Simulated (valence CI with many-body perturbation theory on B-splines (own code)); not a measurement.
Level structure of Mc⁴³⁺

Level of theory: configuration interaction combined with many-body perturbation theory (CI+MBPT): four valence electrons over a frozen Dirac-Fock core [Xe] 4f14, a basis of 7 s, 7 p, 8 d, 6 f, 4 g, 1 h functions for each j, with the one-electron correlation potential Σ1 (screened to all orders), the two-electron term Σ2, the three-electron term Σ3, Breit, model QED; selected single and double excitations, second order for the rest, scaled by the run's own slope (own B-spline code, finite nucleus).

No measured spectrum was set against this ion. As an estimate, large intervals hold to a few tenths of a per cent, small ones and those within an open d or f shell to about a per cent. Excitations out of the core, of the other parity, are not computed and may begin above about 140 eV (a cautious bound); beyond it only levels of the ground parity were kept, without lifetimes. The start configuration was taken from a lighter ion of the sequence.

Levels 1 to 34 of 34, with energies above the lowest level, (5d3/2^4) J=0. "Leading %" is the weight of the configuration and term that name the level; weights of strongly mixed levels are sums over their largest components and can fall short. In the jj column 3d3/2^4 stands for four electrons in 3d with j = 3/2.

```csv
No.,Configuration,Term,J,E (eV),Leading %,Second component,Leading jj
1,5d⁴,³P,0,0.00,61,22 % 5d⁴ ⁵D,5d3/2^4 (99 %)
2,5d⁴,⁵D,1,44.06,53,47 % 5d⁴ ³P,5d3/2^3 5d5/2 (100 %)
3,5d⁴,³F,4,48.54,27,26 % 5d⁴ ¹G,5d3/2^3 5d5/2 (100 %)
4,5d⁴,⁵D,2,49.58,23,21 % 5d⁴ ¹D,5d3/2^3 5d5/2 (99 %)
5,5d⁴,³F,3,50.56,32,20 % 5d⁴ ³G,5d3/2^3 5d5/2 (99 %)
6,5d⁴,⁵D,2,90.97,61,15 % 5d⁴ ³P,5d3/2^2 5d5/2^2 (99 %)
7,5d⁴,⁵D,0,91.23,68,24 % 5d⁴ ¹S,5d3/2^2 5d5/2^2 (99 %)
8,5d⁴,³H,4,92.56,41,31 % 5d⁴ ⁵D,5d3/2^2 5d5/2^2 (99 %)
9,5d⁴,⁵D,3,92.93,47,26 % 5d⁴ ³G,5d3/2^2 5d5/2^2 (99 %)
10,5d⁴,³H,5,94.49,65,34 % 5d⁴ ³G,5d3/2^2 5d5/2^2 (100 %)
11,5d⁴,¹I,6,95.84,57,43 % 5d⁴ ³H,5d3/2^2 5d5/2^2 (100 %)
12,5d⁴,³D,1,96.00,47,37 % 5d⁴ ³P,5d3/2^2 5d5/2^2 (99 %)
13,5d⁴,³F,3,96.85,45,24 % 5d⁴ ³G,5d3/2^2 5d5/2^2 (99 %)
14,5d⁴,³G,4,97.57,50,42 % 5d⁴ ¹G,5d3/2^2 5d5/2^2 (99 %)
15,5d⁴,³F,2,97.88,35,29 % 5d⁴ ³P,5d3/2^2 5d5/2^2 (99 %)
16,5d⁴,³F,2,102.09,55,27 % 5d⁴ ³P,5d3/2^2 5d5/2^2 (99 %)
17,5d⁴,³F,4,103.73,64,31 % 5d⁴ ¹G,5d3/2^2 5d5/2^2 (99 %)
18,5d⁴,¹D,2,108.13,54,22 % 5d⁴ ³P,5d3/2^2 5d5/2^2 (98 %)
19,5d⁴,¹S,0,113.99,59,40 % 5d⁴ ³P,5d3/2^2 5d5/2^2 (97 %)
20,5d⁴,⁵D,4,139.73,44,23 % 5d⁴ ³H,5d3/2 5d5/2^3 (99 %)
21,5d⁴,⁵D,3,139.94,38,38 % 5d⁴ ³F,5d3/2 5d5/2^3 (99 %)
22,5d⁴,³D,1,141.61,42,30 % 5d⁴ ³P,5d3/2 5d5/2^3 (99 %)
23,5d⁴,³G,5,142.59,65,34 % 5d⁴ ³H,5d3/2 5d5/2^3 (100 %)
24,5d⁴,³H,6,142.98,57,43 % 5d⁴ ¹I,5d3/2 5d5/2^3 (100 %)
25,5d⁴,³F,2,144.92,45,35 % 5d⁴ ³P,5d3/2 5d5/2^3 (99 %)
26,5d⁴,³D,3,145.68,36,27 % 5d⁴ ¹F,5d3/2 5d5/2^3 (99 %)
27,5d⁴,¹S,0,147.93,63,31 % 5d⁴ ³P,5d3/2 5d5/2^3 (97 %)
28,5d⁴,³P,1,150.22,85,12 % 5d⁴ ³D,5d3/2 5d5/2^3 (99 %)
29,5d⁴,³F,3,150.52,62,34 % 5d⁴ ¹F,5d3/2 5d5/2^3 (100 %)
30,5d⁴,¹G,4,150.84,60,25 % 5d⁴ ³F,5d3/2 5d5/2^3 (99 %)
31,5d⁴,¹D,2,151.63,50,27 % 5d⁴ ³P,5d3/2 5d5/2^3 (98 %)
32,5d⁴,³F,4,190.53,45,20 % 5d⁴ ¹G,5d5/2^4 (99 %)
33,5d⁴,¹D,2,193.36,28,27 % 5d⁴ ³P,5d5/2^4 (99 %)
34,5d⁴,³P,0,201.17,59,37 % 5d⁴ ¹S,5d5/2^4 (98 %)
```

The ionisation energy to 5d³ ²D3/2 of the next ion comes out as 1683 eV. All 34 levels together are meant to be complete up to 140.23 eV.

Timing: the run behind this took 1.9 min of wall time on one thread of Intel Xeon at 2.3 GHz. The host was shared with other jobs.
